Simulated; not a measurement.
The numbers below are computed, except where a source is named.
Removal energies from the nobelium ion No11+, [Hg] 5f(5/2: 6, 7/2: 3) 6p(1/2: 2, 3/2: 0), by Delta-SCF beside the eigenvalue of the level emptied. Level of theory: Dirac Kohn-Sham, relativistic LDA (MacDonald-Vosko exchange, VWN5 correlation), spin-unpolarised, spherical densities, finite nucleus; Fermi nuclear charge, rms radius of each element as measured or else 0.836 A^(1/3) + 0.57 fm (a radial shooting solver on a logarithmic mesh with Libxc functionals). Sub-shells are occupied by j as written (lower j first in brackets).

removed from                                       final configuration  Delta-SCF (eV)  -eigenvalue (eV)
5f7/2                       [Hg] 5f(5/2: 6, 7/2: 2) 6p(1/2: 2, 3/2: 0)          195.63            183.81
5f5/2                       [Hg] 5f(5/2: 5, 7/2: 3) 6p(1/2: 2, 3/2: 0)          198.94            186.98
6p1/2                       [Hg] 5f(5/2: 6, 7/2: 3) 6p(1/2: 1, 3/2: 0)          214.29            204.83
6s1/2         [Xe] 4f14 5d10 5f(5/2: 6, 7/2: 3) 6s1 6p(1/2: 2, 3/2: 0)          243.71            233.75

Time and hardware: 5 timed runs behind this took 0.13 to 0.14 s of wall time each (median 0.14 s), on one thread (processor not recorded).
